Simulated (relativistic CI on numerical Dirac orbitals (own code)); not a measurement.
Energy levels of Hs XXXVI

Method of calculation: Dirac-Coulomb-Breit CI, separate exchange-only KLI orbitals for each configuration, QED by a radiative potential, unscaled Slater integrals (own radial code, finite nucleus).

CI space (outside the closed core [Kr] 4d10 4f14): 5s²5p⁶5d⁵, 5s²5p⁶5d⁴5f, 5s²5p⁵5d⁶, 5s²5p⁶5d³5f6s, 5s²5p⁶5d⁴6p, 5s²5p⁶5d³6s6p, 5s²5p⁶5d³6s², 5s²5p⁶5d²5f6s², 5s²5p⁶5d²6s²6p, 5p⁶5d⁷, 5p⁵5d⁸. Double excitations out of closed p, d and f shells are left out; levels of such configurations are missing from the list, as are those of other unlisted configurations, and high levels can miss mixing partners.

The lowest level is 5s²5p⁶5d⁵ ²D5/2, with 26 % of that term; Hund's rules for 5s²5p⁶5d⁵ give ⁶S with J = 5/2, of which the calculation keeps J, while another term leads.

| No. | Configuration | Term | J | E (cm⁻¹) | % | Next component (%) | jj configuration (%) |
| --- | --- | --- | --- | --- | --- | --- | --- |
| 1 | 5s²5p⁶5d⁵ | ²D | 5/2 | 0 | 26 | 24 ⁴P | 5d5/2 (98) |
| 2 | 5s²5p⁶5d⁵ | ⁶S | 5/2 | 213857 | 32 | 22 ²F | 5d3/2^3 5d5/2^2 (97) |
| 3 | 5s²5p⁶5d⁵ | ⁴G | 7/2 | 245311 | 30 | 25 ²F | 5d3/2^3 5d5/2^2 (100) |
| 4 | 5s²5p⁶5d⁵ | ⁴D | 3/2 | 249086 | 38 | 27 ⁴P | 5d3/2^3 5d5/2^2 (99) |
| 5 | 5s²5p⁶5d⁵ | ²H | 11/2 | 252130 | 46 | 30 ⁴G | 5d3/2^3 5d5/2^2 (100) |
| 6 | 5s²5p⁶5d⁵ | ²G | 9/2 | 264742 | 35 | 24 ⁴G | 5d3/2^3 5d5/2^2 (99) |
| 7 | 5s²5p⁶5d⁵ | ²D | 5/2 | 274271 | 37 | 23 ⁴D | 5d3/2^3 5d5/2^2 (98) |
| 8 | 5s²5p⁶5d⁵ | ⁴P | 1/2 | 284301 | 37 | 34 ²S | 5d3/2^3 5d5/2^2 (96) |
| 9 | 5s²5p⁶5d⁵ | ²F | 7/2 | 285223 | 40 | 36 ²G | 5d3/2^3 5d5/2^2 (99) |
| 10 | 5s²5p⁶5d⁵ | ²D | 3/2 | 330695 | 65 | 18 ⁴F | 5d3/2^3 5d5/2^2 (96) |
| 11 | 5s²5p⁶5d⁵ | ⁶S | 5/2 | 455652 | 38 | 26 ²D | 5d3/2^2 5d5/2^3 (96) |
| 12 | 5s²5p⁶5d⁵ | ⁴D | 7/2 | 480526 | 52 | 42 ⁴G | 5d3/2^2 5d5/2^3 (100) |
| 13 | 5s²5p⁶5d⁵ | ⁴G | 11/2 | 484567 | 51 | 49 ²I | 5d3/2^2 5d5/2^3 (100) |
| 14 | 5s²5p⁶5d⁵ | ⁴G | 9/2 | 488666 | 64 | 34 ²G | 5d3/2^2 5d5/2^3 (99) |
| 15 | 5s²5p⁶5d⁵ | ⁴D | 1/2 | 497960 | 79 | 18 ²S | 5d3/2^2 5d5/2^3 (99) |
| 16 | 5s²5p⁶5d⁵ | ²I | 13/2 | 501013 | 100 |  | 5d3/2^2 5d5/2^3 (100) |
| 17 | 5s²5p⁶5d⁵ | ⁴P | 3/2 | 502841 | 54 | 36 ⁴F | 5d3/2^2 5d5/2^3 (99) |
| 18 | 5s²5p⁶5d⁵ | ²F | 5/2 | 506186 | 42 | 33 ⁴D | 5d3/2^2 5d5/2^3 (99) |
| 19 | 5s²5p⁶5d⁵ | ²H | 9/2 | 521882 | 52 | 47 ⁴F | 5d3/2^2 5d5/2^3 (100) |
| 20 | 5s²5p⁶5d⁵ | ²G | 7/2 | 528533 | 61 | 36 ²F | 5d3/2^2 5d5/2^3 (100) |
| 21 | 5s²5p⁶5d⁵ | ⁴F | 5/2 | 530398 | 65 | 26 ²D | 5d3/2^2 5d5/2^3 (99) |
| 22 | 5s²5p⁶5d⁵ | ²D | 3/2 | 533122 | 83 | 16 ⁴D | 5d3/2^2 5d5/2^3 (96) |
| 23 | 5s²5p⁶5d⁵ | ⁴P | 1/2 | 548093 | 48 | 43 ²P | 5d3/2^2 5d5/2^3 (93) |
| 24 | 5s²5p⁶5d⁵ | ²G | 7/2 | 550406 | 49 | 32 ²F | 5d3/2^2 5d5/2^3 (98) |
| 25 | 5s²5p⁶5d⁵ | ²G | 9/2 | 572930 | 81 | 10 ²H | 5d3/2^2 5d5/2^3 (99) |
| 26 | 5s²5p⁶5d⁵ | ²P | 3/2 | 609104 | 74 | 23 ²D | 5d3/2^2 5d5/2^3 (99) |
| 27 | 5s²5p⁶5d⁵ | ²D | 5/2 | 620780 | 82 | 9 ²F | 5d3/2^2 5d5/2^3 (97) |
| 28 | 5s²5p⁶5d⁵ | ⁴P | 5/2 | 726869 | 34 | 26 ²F | 5d3/2 5d5/2^4 (98) |
| 29 | 5s²5p⁶5d⁵ | ²F | 7/2 | 752533 | 28 | 27 ⁴F | 5d3/2 5d5/2^4 (100) |
| 30 | 5s²5p⁶5d⁵ | ⁴D | 3/2 | 758390 | 32 | 28 ²D | 5d3/2 5d5/2^4 (99) |
| 31 | 5s²5p⁶5d⁵ | ²H | 11/2 | 759590 | 54 | 27 ²I | 5d3/2 5d5/2^4 (100) |
| 32 | 5s²5p⁶5d⁵ | ²G | 9/2 | 775598 | 50 | 20 ⁴F | 5d3/2 5d5/2^4 (99) |
| 33 | 5s²5p⁶5d⁵ | ²D | 5/2 | 787494 | 57 | 23 ²F | 5d3/2 5d5/2^4 (97) |
| 34 | 5s²5p⁶5d⁵ | ²G | 7/2 | 795338 | 49 | 37 ²F | 5d3/2 5d5/2^4 (99) |
| 35 | 5s²5p⁶5d⁵ | ²P | 1/2 | 811229 | 43 | 39 ²S | 5d3/2 5d5/2^4 (96) |
| 36 | 5s²5p⁶5d⁵ | ²D | 3/2 | 853854 | 74 | 16 ²P | 5d3/2 5d5/2^4 (98) |
| 37 | 5s²5p⁶5d⁵ | ²D | 5/2 | 1019850 | 36 | 24 ²F | 5d5/2^5 (98) |
| 38 | 5p⁵5d⁶(3F) | ⁴G° | 11/2 | 1446321 | 43 | 32 ⁶F° | 5p3/2^3 5d5/2^2 (96) |
| 39 | 5p⁵5d⁶(1D) | ²D° | 5/2 | 1464751 | 31 | 25 ⁴P° | 5p3/2^3 5d5/2^2 (95) |
| 40 | 5p⁵5d⁶(3P) | ⁴D° | 7/2 | 1465838 | 34 | 21 ²F° | 5p3/2^3 5d5/2^2 (87) |
| 41 | 5p⁵5d⁶(3F) | ⁴F° | 9/2 | 1477356 | 40 | 23 ²G° | 5p3/2^3 5d5/2^2 (96) |
| 42 | 5d⁴(3P)5f | ⁴G° | 5/2 | 1489513 | 23 | 19 ²F° | 5d3/2^4 5f5/2 (79) |
| 43 | 5p⁵5d⁶(1D) | ²P° | 1/2 | 1501630 | 41 | 20 ²S° | 5p3/2^3 5d5/2^2 (96) |
| 44 | 5p⁵5d⁶(3P) | ⁴D° | 7/2 | 1533215 | 32 | 24 ²F° | 5p3/2^3 5d5/2^2 (88) |
| 45 | 5p⁵5d⁶(1S) | ²P° | 3/2 | 1553922 | 32 | 19 ⁴P° | 5p3/2^3 5d5/2^2 (87) |
| 46 | 5p⁵5d⁶(3P) | ²P° | 3/2 | 1561034 | 24 | 16 ⁴P° | 5p3/2^3 5d5/2^2 (82) |
| 47 | 5p⁵5d⁶(3F) | ²D° | 5/2 | 1565882 | 15 | 12 ²F° | 5p3/2^3 5d5/2^2 (55) |
| 48 | 5d⁴(3P)5f | ⁴G° | 7/2 | 1614081 | 18 | 17 ⁴F° | 5d3/2^4 5f7/2 (71) |
| 49 | 5p⁵5d⁶(5D) | ⁶F° | 9/2 | 1676896 | 43 | 19 ⁴F° | 5p3/2^3 5d3/2^3 5d5/2^3 (94) |
| 50 | 5p⁵5d⁶(5D) | ⁶F° | 11/2 | 1679608 | 44 | 20 ²H° | 5p3/2^3 5d3/2^3 5d5/2^3 (94) |
| 51 | 5p⁵5d⁶(5D) | ⁶D° | 7/2 | 1689613 | 18 | 18 ⁴F° | 5p3/2^3 5d3/2^3 5d5/2^3 (88) |
| 52 | 5p⁵5d⁶(3G) | ⁴H° | 13/2 | 1692779 | 66 | 20 ⁴I° | 5p3/2^3 5d3/2^3 5d5/2^3 (96) |
| 53 | 5p⁵5d⁶(5D) | ⁴P° | 5/2 | 1694793 | 21 | 17 ⁴F° | 5p3/2^3 5d3/2^3 5d5/2^3 (91) |
| 54 | 5p⁵5d⁶(3F) | ²D° | 3/2 | 1697447 | 24 | 21 ⁴F° | 5p3/2^3 5d3/2^3 5d5/2^3 (92) |
| 55 | 5p⁵5d⁶(5D) | ⁶D° | 9/2 | 1702923 | 20 | 18 ⁴F° | 5p3/2^3 5d3/2^3 5d5/2^3 (91) |
| 56 | 5d⁴(5D)5f | ⁶H° | 5/2 | 1704691 | 12 | 12 ⁴G° | 5d3/2^3 5d5/2 5f5/2 (58) |
| 57 | 5p⁵5d⁶(3G) | ²F° | 7/2 | 1709270 | 34 | 19 ⁴G° | 5p3/2^3 5d3/2^3 5d5/2^3 (93) |
| 58 | 5d⁴(5D)5f | ⁶H° | 7/2 | 1720914 | 23 | 20 ⁴G° | 5d3/2^3 5d5/2 5f5/2 (79) |
| 59 | 5d⁴(3P)5f | ⁴F° | 3/2 | 1720987 | 21 | 14 ⁶G° | 5d3/2^3 5d5/2 5f5/2 (55) |
| 60 | 5p⁵5d⁶(3D) | ⁴P° | 1/2 | 1722821 | 35 | 22 ⁴D° | 5p3/2^3 5d3/2^3 5d5/2^3 (92) |
| 61 | 5p⁵5d⁶(3H) | ⁴I° | 15/2 | 1724338 | 67 | 30 ²K° | 5p3/2^3 5d3/2^3 5d5/2^3 (97) |
| 62 | 5d⁴(3P)5f | ⁴F° | 3/2 | 1725391 | 14 | 14 5s²5p⁵5d⁶ ⁴D° | 5p3/2^3 5d3/2^3 5d5/2^3 (62) |
| 63 | 5p⁵5d⁶(3G) | ⁴G° | 11/2 | 1725620 | 18 | 16 ⁴H° | 5p3/2^3 5d3/2^3 5d5/2^3 (55) |
| 64 | 5p⁵5d⁶(3H) | ²G° | 9/2 | 1726355 | 20 | 15 ⁴F° | 5p3/2^3 5d3/2^3 5d5/2^3 (66) |
| 65 | 5p⁵5d⁶(3F) | ⁴F° | 5/2 | 1728549 | 13 | 11 5s²5p⁶5d⁴5f ²D° | 5p3/2^3 5d3/2^3 5d5/2^3 (54) |
| 66 | 5p⁵5d⁶(3G) | ⁴G° | 11/2 | 1732080 | 20 | 14 5s²5p⁶5d⁴5f ²I° | 5p3/2^3 5d3/2^3 5d5/2^3 (49) |
| 67 | 5p⁵5d⁶(3G) | ⁴H° | 13/2 | 1733186 | 43 | 38 ²I° | 5p3/2^3 5d3/2^3 5d5/2^3 (93) |
| 68 | 5p⁵5d⁶(1F) | ²G° | 9/2 | 1743159 | 20 | 11 5s²5p⁶5d⁴5f ²H° | 5d3/2^3 5d5/2 5f5/2 (50) |
| 69 | 5p⁵5d⁶(3D) | ⁴D° | 7/2 | 1743720 | 29 | 13 ⁴F° | 5p3/2^3 5d3/2^3 5d5/2^3 (79) |
| 70 | 5p⁵5d⁶(3D) | ²P° | 3/2 | 1744538 | 19 | 13 ⁴P° | 5p3/2^3 5d3/2^3 5d5/2^3 (63) |

Energies count from the lowest computed level; ° marks odd parity. Percentages are summed over parent terms; the parents shown are those of the largest component, closed shells are left out there. Filled j subshells are mostly left out of the jj labels.

The mean weight of the leading LS term, summed over parents, in these 70 levels is 41 %, and that of the leading jj configuration (from the same eigenvectors) 89 %, so jj coupling describes them better and the LS labels are nominal.

At this charge energies of transitions that change n are usually good to better than 1 %, and those within a shell (Δn = 0) to a few per cent. Terms inside the open d or f shell come out 10 to 20 % too wide with unscaled integrals.

LS names give the leading component of a level, which can be under half, so a name can repeat, a term be missing and a line seem to break the LS rules.

The run behind this took 1 s of wall time on one thread of Intel Xeon 6975P-C (Granite Rapids). The host was shared with other jobs.
